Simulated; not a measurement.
Cost and result for the atomization energy of C₂F₆S (`FC(F)(F)SC(F)(F)F`) (9 atoms, 8 bonds).

```xyz
9

F     1.1186    1.5380   -0.2559
C     0.8159    0.4939   -1.0155
F     1.7002   -0.4612   -0.7609
F     0.9345    0.8508   -2.2919
S    -0.9065   -0.0572   -0.8173
C    -0.8913   -0.4987    0.9476
F    -0.0340   -1.4693    1.2336
F    -2.1212   -0.9261    1.2218
F    -0.6162    0.5297    1.7385
```

Total charge 0; spin multiplicity 1. Geometry: relaxed with PBE0-D4/def2-TZVP. Program: an electronic-structure code. All runs use 2 threads of an AMD EPYC 7R13 on a shared host and a share of an NVIDIA H100 80 GB. Times are those of one run each, without the atoms' runs, and a repeat can differ threefold. Electronic energies, without spin–orbit coupling; frozen cores. CCSD(T)/CBS adds CCSD(T) − MP2 in def2-TZVPP to the MP2 limit, and its time is that of the two runs behind it. T1 = 0.013. B3LYP takes the VWN-RPA correlation (the form of Gaussian; ORCA's B3LYP/G). HSE06 is the plane-wave form, built on full-range PBE exchange.

CCSD(T)/CBS is a level of theory with its own doubt, some kJ/mol a heavy atom from the limit and from the frozen cores, so smaller differences don't rank the functionals.

| level | functions | wall time |
| --- | --- | --- |
| BLYP-D4/def2-TZVPP | 290 | 4.1 s |
| LDA (SPW92)/def2-TZVPP | 290 | 4.8 s |
| r2SCAN-D4/def2-TZVPP (with forces) | 290 | 7.5 s |
| PBE-QIDH/def2-TZVPP | 290 | 7.5 s |
| B3LYP-D4/def2-TZVPP (with forces) | 290 | 8 s |
| BHLYP-D4/def2-TZVPP | 290 | 8 s |
| CAM-B3LYP-D4/def2-TZVPP | 290 | 9 s |
| CCSD(T)/def2-SVP | 130 | 11 s |
| MP2/def2-QZVPP | 526 | 11 s |
| ωB97M-V/def2-TZVPP (with forces) | 290 | 12 s |
| HSE06-D4/def2-TZVPP | 290 | 14 s |
| CCSD(T)/def2-TZVPP | 290 | 19 s |
| CCSD(T)/CBS(def2) | – | 30 s |

Task: What atomization energy does each give, and how far from CCSD(T)/CBS? (Best estimate.)

Result: The calculation gave: 
| level | atomization (kcal/mol) | difference from CCSD(T)/CBS | per bond |
| --- | --- | --- | --- |
| BLYP-D4/def2-TZVPP | 848.3 | 10.1 | 1.3 |
| LDA (SPW92)/def2-TZVPP | 1064.6 | 226.4 | 28.3 |
| r2SCAN-D4/def2-TZVPP (with forces) | 853.3 | 15.1 | 1.9 |
| PBE-QIDH/def2-TZVPP | 833.8 | -4.4 | -0.6 |
| B3LYP-D4/def2-TZVPP (with forces) | 829.9 | -8.3 | -1.0 |
| BHLYP-D4/def2-TZVPP | 771.5 | -66.7 | -8.3 |
| CAM-B3LYP-D4/def2-TZVPP | 844.7 | 6.5 | 0.8 |
| CCSD(T)/def2-SVP | 787.7 | -50.5 | -6.3 |
| MP2/def2-QZVPP | 878.1 | 39.9 | 5.0 |
| ωB97M-V/def2-TZVPP (with forces) | 848.1 | 9.9 | 1.2 |
| HSE06-D4/def2-TZVPP | 850.6 | 12.4 | 1.5 |
| CCSD(T)/def2-TZVPP | 809.0 | -29.2 | -3.7 |
| CCSD(T)/CBS(def2) | 838.2 | 0.0 | 0.0 |

At CCSD(T), def2-SVP lies −50.6 kcal/mol from the extrapolated value and def2-TZVPP −29.3 kcal/mol: correlation converges slowly with the basis, and small sets miss more of it in the bonded molecule than in its fragments. From r2SCAN to r2SCAN0 (25 % exact exchange), in def2-TZVPP and without D4, the atomization energy moves by −38.8 kcal/mol: exact exchange takes away binding that semilocal exchange gives to molecules. The D4 term adds +8.8 kcal/mol with B3LYP and +4.6 kcal/mol with PBE0; it sums over pairs of atoms, weighted by their polarisabilities, and B3LYP, whose exchange is more repulsive, gets the larger term.
